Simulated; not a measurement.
The same substitution along the group F, Cl, Br, I.

Isolated molecules relaxed with PBE0-D4/def2-TZVP; ΔE leaves out vibrations. CCSD(T)/CBS adds triple-zeta CCSD(T) − MP2 to the extrapolated MP2 energy (def2 sets, frozen cores). Functionals use def2-TZVPP. Elements past krypton have def2 core potentials. For Br, I outer-core shells are correlated without core-valence functions, which leaves a few kJ/mol of doubt a bond. Scalar relativity is left out up to krypton. One conformer a species, not always the lowest.

| reaction | ωB97X-V (kJ/mol) |
| --- | --- |
| `CC(C)F` + `BC(=O)O` → `BC(=O)OC` + `CCF` | 57 |
| `CC(C)Cl` + `BC(=O)O` → `BC(=O)OC` + `CCCl` | 50 |
| `CC(C)Br` + `BC(=O)O` → `BC(=O)OC` + `CCBr` | 48 |
| `CC(C)I` + `BC(=O)O` → `BC(=O)OC` + `CCI` | 45 |

Problem. Give the CCSD(T)/CBS values in the same order. (Best estimate.)

Solution. The calculation gave: 61, 55, 54, 52 kJ/mol.

Largest T1 diagnostic: 0.019, for `BC(=O)O`.

Wall-clock times of runs on species here: PBE0-D4/def2-TZVP vibrational analysis (10 runs), 30 s to 3.4 min each. They ran on 2 to 4 threads of various Arm Neoverse and Intel Xeon processors (where recorded). Some shared hosts; development build.
